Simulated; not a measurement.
The numbers below are computed, except where a source is named.
Problem. Species: Ts. Configuration: [Rn] 5f14 6d10 7s2 7p5 (a chosen configuration; the ground configuration is not known). Level of theory: scalar-relativistic Kohn-Sham, LDA (Slater exchange, VWN5 correlation), spin-polarised, spherical densities, finite nucleus; open shells are filled with parallel spins first (spin-orbit coupling, left out, can overturn this in heavy ions); Fermi nuclear charge, rms radius 6.13 fm (estimated from 0.836 A^(1/3) + 0.57 fm) (a radial shooting solver on a logarithmic mesh with Libxc functionals). Some entries of the table are withheld. Estimate them.

orbital  occ.  eigenvalue (eV)  <r^2> (bohr^2)
1s up       1        -217117.1       0.0001194
1s down     1        -217117.1       0.0001194
2s up       1        -45239.77        0.001725
2s down     1        -45239.76        0.001725
2p up       3        -32816.05        0.001901
2p down     3        -32816.04        0.001901
3s up       1        -12268.56         0.01136
3s down     1        -12268.55         0.01136
3p up       3        -8975.969         0.01423
3p down     3        -8975.962         0.01423
3d up       5        -7162.118         0.01228
3d down     5        -7162.112         0.01228
4s up       1        -3594.970         0.05064
4s down     1        -3594.961         0.05064
4p up       3        -2531.830         0.06636
4p down     3        -2531.821         0.06636
4d up       5        -1843.790         0.07179
4d down     5        -1843.780         0.07179
4f up       7        -1229.139         0.06411
4f down     7        -1229.130         0.06411
5s up       1        -985.0855          0.1917
5s down     1        -985.0702          0.1917
5p up       3        -625.7973          0.2642
5p down     3        -625.7814          0.2642
5d up       5        -370.3948          0.3348
5d down     5        -370.3755          0.3348
6s up       1        -206.5650          0.7499
6s down     1        -206.5269          0.7499
5f up       7        -140.2583          0.4510
5f down     7        -140.2336          0.4509
6p up       3        -103.3680           1.170
6p down     3        -103.3223           1.169
6d up       5         -31.4093             (1)
6d down     5         -31.2847             (2)
7s up       1              (3)           3.915
7s down     1              (4)           3.893
7p up       3              (5)           9.189
7p down     2              (6)           9.340

Solution. 
(1) 6d up <r^2> (bohr^2): 2.071
(2) 6d down <r^2> (bohr^2): 2.061
(3) 7s up eigenvalue (eV): -24.9726
(4) 7s down eigenvalue (eV): -24.6492
(5) 7p up eigenvalue (eV): -6.5686
(6) 7p down eigenvalue (eV): -6.1299

The calculation behind this took 0.47 s on one thread (processor not recorded).
